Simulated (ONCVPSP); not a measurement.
## americium: one change to an ONCV potential, before and after

```json
{"Element": "Am", "Generator": "ONCVPSP 4.0.1", "Type": "optimised norm-conserving Vanderbilt (ONCV)", "Functional": "LDA (Perdew-Wang 92)", "Relativity": "scalar-relativistic", "Frozen core": "[Xe] 4f14 5d10 5f6", "Valence charge": "11", "Reference configuration": "6s2 6p6 6d1 7s2", "Partial waves": "6s+7s: rc 2.20 bohr, ncon 4, nbas 8, qcut 6.8 1/bohr, 3 projectors, debl 3.8 Ha; 6p: rc 2.40 bohr, ncon 3, nbas 6, qcut 6.7 1/bohr, 2 projectors, debl 3.6 Ha; 6d: rc 4.00 bohr, ncon 5, nbas 9, qcut 3.9 1/bohr, 2 projectors, debl 3.7 Ha", "Local potential": "polynomial inside 1.95 bohr (lpopt 4, dvloc0 0 Ha)", "Core correction": "polynomial model core, fcfact 0.2"}
```

Change: d: rc 5.96.

Cutoffs: the cutoffs (Ha) at which the residual kinetic energy of the hardest occupied pseudo-wave falls to 1 and 0.1 mHa per electron; they do not see the model core or the augmentation charge, which bear on the density cutoff. Errors are all-electron minus pseudo energies relative to the spin-unpolarised reference configuration.

Task: How do hardness, ghosts and transferability respond?

Result: The potential gets neither clearly harder nor softer (14 Ha and 17 Ha → 14 Ha and 17 Ha); the s channel sets the loose cutoff, while the largest relative change is in d, which becomes softer; of the 3 tests that both files solve, the error grows in 3 and shrinks in 0 by more than 15 % and 0.3 meV (median size 18.3 → 91.4 meV); neither file shows a bound ghost. More of the atom is replaced by a form fitted at one configuration, so other configurations suffer.

```csv
quantity,base,changed
"cutoff, loose",14 Ha,14 Ha
"cutoff, tight",17 Ha,17 Ha
loose cutoff by channel,"s 14 Ha, p 12 Ha, d 4.8 Ha","s 14 Ha, p 12 Ha, d 3.4 Ha"
bound ghosts,none,none
GHOST(+) flags under 300 eV,d at 237.7 eV,d at 115.8 eV
tests with a reliable result,3 of 4,3 of 4
"error for 6s2 6p6 6d1 7s1, meV [ΔE 7.27 eV]",-18,-87
"error for 6s2 6p6 6d1 7s0, meV [ΔE 20.21 eV]",-101,-424
"error for 6s2 6p6 6d2 7s0, meV [ΔE 9.28 eV]",-11,-91
s: phases at 2.23 bohr within 0.05 rad from the reference energy up to (Ha; the scan ends near 5),to the end of the scan,to the end of the scan
p: phases at 2.44 bohr within 0.05 rad from the reference energy up to (Ha; the scan ends near 5),to the end of the scan,to the end of the scan
"rms error of d²Exc/dni dnj with the model core, mHa",4.97,4.93
```

The phases are scanned on a grid, which can step over a narrow ghost, so a range of agreement may be shorter than given.

Cost: of two timed runs behind this, the shorter took 5.9 s of wall time and the longer 6.5 s, on one thread (processor not recorded).
